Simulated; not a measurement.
All-electron atom: Cf4+ in [Rn] 5f8. Calculated with a radial shooting solver on a logarithmic mesh with Libxc functionals: Dirac Kohn-Sham, PBE, spin-unpolarised, spherical densities, finite nucleus; open shells are shared between the two j in proportion to 2j + 1; Fermi nuclear charge, rms radius 5.84 fm (estimated from 0.836 A^(1/3) + 0.57 fm).

Unscreened Slater integrals over Kohn-Sham orbitals (cm^-1). Large and small components are both included.

integral          value
F0(5f7/2,5f7/2)  181860
F2(5f7/2,5f7/2)   90956
F4(5f7/2,5f7/2)   59578
F6(5f7/2,5f7/2)   43809
F0(5f7/2,5f5/2)  183980
F2(5f7/2,5f5/2)   92030
F4(5f7/2,5f5/2)   60303
G2(5f7/2,5f5/2)   91889
G4(5f7/2,5f5/2)   60227
G6(5f7/2,5f5/2)   44299
F0(5f7/2,6p3/2)  139840
F2(5f7/2,6p3/2)   60418
G2(5f7/2,6p3/2)   36688
G4(5f7/2,6p3/2)   27692
F0(5f7/2,6p1/2)  155070
G4(5f7/2,6p1/2)   38235
F0(5f5/2,5f5/2)  186190
F2(5f5/2,5f5/2)   93208
F4(5f5/2,5f5/2)   61116
F0(5f5/2,6p3/2)  140670
F2(5f5/2,6p3/2)   59797
G2(5f5/2,6p3/2)   35108
G4(5f5/2,6p3/2)   26685
F0(5f5/2,6p1/2)  156230
G2(5f5/2,6p1/2)   50762
F0(6p3/2,6p3/2)  122390
F2(6p3/2,6p3/2)   67390
F0(6p3/2,6p1/2)  130410
G2(6p3/2,6p1/2)   66338
F0(6p1/2,6p1/2)  141200

Run time: the run behind this took 0.26 s (wall time) on one thread (processor not recorded).
